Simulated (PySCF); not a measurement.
**Correlation energy of Po (polonium, neutral)**

[Xe] 4f14 5d10 6s2 6p3 6d1, high-spin 5D determinant (an excited configuration). Calculation: PySCF 2.14, in aug-cc-pVTZ-PP with one added diffuse shell each of d, f type with ECP60MDF (6s5p5d3f, 67 functions); a scalar-relativistic core potential. Frozen: 5s2 5p6 5d10; 6 electrons correlated.

```tsv
level	correlation energy (mhartree)
CCSD	-68.22
(T)	-1.88
CCSD(T)	-70.10
```

Diagnostics: T1 = 0.016, D1 = 0.0545, largest double amplitude 0.030.

Q: Is a single reference adequate?

A: Yes, within this model without spin-orbit coupling: T1 lies below 0.03 and no double amplitude reaches 0.07.

Spin-orbit coupling is strong in this species, so the high-spin LS determinant is a model state.
